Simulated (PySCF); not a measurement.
PySCF input file for In(H)3(PH3) (H6InP), SMILES P.[InH3] (of its parts, which are bonded in the computed structure), neutral, multiplicity 1, TDDFT-ωB97X/def2-SVPD. Coordinates come from a B3LYP-D3(BJ)/def2-TZVP optimisation. The def2 effective core potentials stand for the cores of In; spin–orbit coupling is left out.

```python
import numpy as np
from pyscf import gto, scf, dft, tdscf

mol = gto.M(
    atom='''
    In    0.00000000   -0.00000000    0.75371771
    H     1.49807020    0.86491123    0.90244371
    H    -1.49807020    0.86491124    0.90244372
    H    -0.00000001   -1.72982247    0.90244371
    P     0.00000000    0.00000000   -2.08554020
    H     1.05989043   -0.61192804   -2.78546533
    H     0.00000000    1.22385605   -2.78546534
    H    -1.05989044   -0.61192803   -2.78546533
    ''',
    basis='def2-SVPD',
    ecp={'In': 'def2-svp'},
    charge=0,
    spin=0,
    symmetry=True,
    max_memory=1600,
    verbose=4,
)
mf = dft.RKS(mol, xc='wb97x').density_fit(auxbasis='def2-universal-jkfit')
mf.grids.level = 3
mf.conv_tol = 1e-9
mf.max_cycle = 100
mf.kernel()
mf.grids = dft.Grids(mol).set(level=1).build(with_non0tab=True)  # coarser grid for the response kernel
td = tdscf.TDDFT(mf)
td.singlet = True
td.nstates = 10
td.conv_tol = 1e-4
td.kernel(x0=td.get_init_guess(mf, 15))
td.analyze()
tt = tdscf.TDA(mf)
tt.singlet = False
tt.nstates = 4
tt.conv_tol = 1e-4
tt.kernel(x0=tt.get_init_guess(mf, 9))
tt.analyze(verbose=3)
```

Program output:

```
PySCF version 2.14.0

[INPUT] verbose = 4
[INPUT] num. atoms = 8
[INPUT] num. electrons = 42
[INPUT] charge = 0
[INPUT] spin (= nelec alpha-beta = 2S) = 0
[INPUT] symmetry True subgroup None
[INPUT] Mole.unit = angstrom
[INPUT] Symbol           X                Y                Z      unit          X                Y                Z       unit  Magmom
[INPUT]  1 In     0.000000000000   0.000000000000   0.753717710000 AA    0.000000000000   0.000000000000   1.424320047134 Bohr   0.0
[INPUT]  2 H      1.498070200000   0.864911230000   0.902443710000 AA    2.830942393372   1.634445346761   1.705371454736 Bohr   0.0
[INPUT]  3 H     -1.498070200000   0.864911240000   0.902443720000 AA   -2.830942393372   1.634445365658   1.705371473634 Bohr   0.0
[INPUT]  4 H     -0.000000010000  -1.729822470000   0.902443710000 AA   -0.000000018897  -3.268890712419   1.705371454736 Bohr   0.0
[INPUT]  5 P      0.000000000000   0.000000000000  -2.085540200000 AA    0.000000000000   0.000000000000  -3.941099799771 Bohr   0.0
[INPUT]  6 H      1.059890430000  -0.611928040000  -2.785465330000 AA    2.002902634747  -1.156376403542  -5.263766603171 Bohr   0.0
[INPUT]  7 H      0.000000000000   1.223856050000  -2.785465340000 AA    0.000000000000   2.312752750392  -5.263766622069 Bohr   0.0
[INPUT]  8 H     -1.059890440000  -0.611928030000  -2.785465330000 AA   -2.002902653645  -1.156376384645  -5.263766603171 Bohr   0.0

nuclear repulsion = 113.010111692391
point group symmetry = C3v, use subgroup Cs
symmetry origin: [-5.39921745e-10 -5.39921749e-10 -1.88972586e-09]
symmetry axis x: [ 1.76027588e-09  1.00000000e+00 -4.65093607e-10]
symmetry axis y: [3.43513053e-11 4.65093606e-10 1.00000000e+00]
symmetry axis z: [ 1.00000000e+00 -1.76027588e-09 -3.43513044e-11]
num. orbitals of irrep A' = 67
num. orbitals of irrep A" = 37
number of shells = 46
number of NR pGTOs = 169
number of NR cGTOs = 104
basis = def2-SVPD
ecp = {'In': 'def2-svp'}


[settings echo left out]
init E= -513.029423032848
HOMO (A') = -0.670107467638732  LUMO (A') = -0.42020097153346  gap/eV = 6.80030
cycle= 1 E= -534.144520651695  delta_E= -21.1  |g|= 1.77  |ddm|= 12.3
HOMO (A") = -0.13448733385893  LUMO (A') = 0.0164803268364266  gap/eV = 4.10804
cycle= 2 E= -534.570253559551  delta_E= -0.426  |g|= 1.52  |ddm|= 5.08
HOMO (A") = -0.326824487318283  LUMO (A') = 0.0474835989421792  gap/eV = 10.18544
cycle= 3 E= -534.966334804016  delta_E= -0.396  |g|= 0.0684  |ddm|= 1.51
HOMO (A") = -0.367652797053085  LUMO (A') = 0.0465318666838814  gap/eV = 11.27054
cycle= 4 E= -534.968587110326  delta_E= -0.00225  |g|= 0.0184  |ddm|= 0.235
HOMO (A") = -0.36543119756772  LUMO (A') = 0.0474483981025692  gap/eV = 11.23503
cycle= 5 E= -534.968773196773  delta_E= -0.000186  |g|= 0.00421  |ddm|= 0.0452
HOMO (A") = -0.365241698629216  LUMO (A') = 0.0477707858304094  gap/eV = 11.23864
cycle= 6 E= -534.968789595371  delta_E= -1.64e-05  |g|= 0.00088  |ddm|= 0.0153
HOMO (A") = -0.365242041476626  LUMO (A') = 0.0477639545079767  gap/eV = 11.23847
cycle= 7 E= -534.968790503442  delta_E= -9.08e-07  |g|= 0.000235  |ddm|= 0.00345
HOMO (A") = -0.365232735000506  LUMO (A') = 0.0477960840644614  gap/eV = 11.23909
cycle= 8 E= -534.968790546828  delta_E= -4.34e-08  |g|= 5.63e-05  |ddm|= 0.000822
HOMO (A") = -0.365236948288461  LUMO (A') = 0.0477943864610674  gap/eV = 11.23916
cycle= 9 E= -534.968790549154  delta_E= -2.33e-09  |g|= 1.21e-05  |ddm|= 0.000197
HOMO (A") = -0.36523731185107  LUMO (A') = 0.0477940201182557  gap/eV = 11.23916
cycle= 10 E= -534.968790549308  delta_E= -1.54e-10  |g|= 2.08e-06  |ddm|= 8.05e-05
HOMO (A") = -0.365237442686161  LUMO (A') = 0.0477939155235084  gap/eV = 11.23916
Extra cycle  E= -534.968790549312  delta_E= -4.32e-12  |g|= 7.94e-07  |ddm|= 1.33e-05
converged SCF energy = -534.968790549312
tot grids = 29336


******** <class 'pyscf.tdscf.rks.TDDFT'> for <class 'pyscf.df.df_jk.DFSymAdaptedRKS'> ********
nstates = 10 singlet
deg_eia_thresh = 1.000e-03
wfnsym = None
conv_tol = 0.0001
eigh lindep = 1e-12
eigh level_shift = 0
eigh max_cycle = 100


Excitation energies (eV)
[6.28550107 6.28564872 7.3336673  7.33390374 7.59017497 7.66318093
 7.68695035 7.68742494 7.80731172 7.80732093]

** Singlet excitation energies and oscillator strengths **
Excited State   1:   A'      6.28550 eV    197.25 nm  f=0.0000
      20 -> 22        0.66098
      20 -> 23       -0.11836
      20 -> 26       -0.11803
      20 -> 31       -0.10588
Excited State   2:   A"      6.28565 eV    197.25 nm  f=0.0000
      21 -> 22        0.66100
      21 -> 23       -0.11830
      21 -> 26       -0.11800
      21 -> 31       -0.10587
Excited State   3:   A"      7.33367 eV    169.06 nm  f=0.2029
      19 -> 24        0.11361
      20 -> 24       -0.14582
      21 -> 23       -0.60925
      21 -> 25       -0.14602
      21 -> 26        0.18346
Excited State   4:   A'      7.33390 eV    169.06 nm  f=0.2028
      19 -> 25        0.11395
      20 -> 23       -0.60915
      20 -> 25        0.14593
      20 -> 26        0.18343
      21 -> 24       -0.14609
Excited State   5:  ???      7.59017 eV    163.35 nm  f=0.0000
      20 -> 24        0.32288
      20 -> 28       -0.37219
      21 -> 25       -0.32312
      21 -> 27        0.37238
Excited State   6:  ???      7.66318 eV    161.79 nm  f=0.0883
      19 -> 22        0.50300
      19 -> 26        0.13629
      20 -> 25        0.32617
      21 -> 24        0.32654
Excited State   7:  ???      7.68695 eV    161.29 nm  f=0.0123
      19 -> 24        0.63339
      20 -> 24        0.13606
      20 -> 28       -0.10072
      21 -> 25        0.13567
      21 -> 27       -0.10060
Excited State   8:  ???      7.68742 eV    161.28 nm  f=0.0122
      19 -> 25       -0.63309
      20 -> 25        0.13733
      20 -> 27       -0.10081
      21 -> 24       -0.13584
      21 -> 28        0.10080
Excited State   9:   A'      7.80731 eV    158.81 nm  f=0.1060
      19 -> 25        0.15528
      20 -> 22        0.11368
      20 -> 23        0.21267
      20 -> 25        0.44340
      21 -> 24       -0.44401
Excited State  10:  ???      7.80732 eV    158.81 nm  f=0.1058
      19 -> 24        0.15437
      20 -> 24       -0.44400
      21 -> 22        0.11358
      21 -> 23        0.21240
      21 -> 25       -0.44391

** Transition electric dipole moments (AU) **
state          X           Y           Z        Dip. S.      Osc.
  1         0.0000      0.0109      0.0003      0.0001      0.0000
  2         0.0109      0.0000      0.0000      0.0001      0.0000
  3        -1.0627      0.0000     -0.0000      1.1294      0.2029
  4        -0.0000     -1.0624      0.0002      1.1288      0.2028
  5         0.0008      0.0000      0.0000      0.0000      0.0000
  6        -0.0000      0.0005      0.6860      0.4705      0.0883
  7         0.2559      0.0000     -0.0000      0.0655      0.0123
  8         0.0000     -0.2548      0.0017      0.0649      0.0122
  9        -0.0000      0.7443      0.0015      0.5540      0.1060
 10         0.7436      0.0000     -0.0000      0.5530      0.1058

WARN: ECP detected. Skipping calculation of transition velocity and magnetic dipole moments, which have not yet been implemented.



******** <class 'pyscf.tdscf.rks.TDA'> for <class 'pyscf.df.df_jk.DFSymAdaptedRKS'> ********
nstates = 4 triplet
deg_eia_thresh = 1.000e-03
wfnsym = None
conv_tol = 0.0001
eigh lindep = 1e-12
eigh level_shift = 0
eigh max_cycle = 100


Excitation energies (eV)
[5.9823495  5.98249517 6.56307513 6.5631639 ]

** Triplet excitation energies and oscillator strengths **
Excited State   1:   A'      5.98235 eV    207.25 nm  f=0.0000
Excited State   2:   A"      5.98250 eV    207.24 nm  f=0.0000
Excited State   3:   A"      6.56308 eV    188.91 nm  f=0.0000
Excited State   4:   A'      6.56316 eV    188.91 nm  f=0.0000
```

Self-consistency was reached.
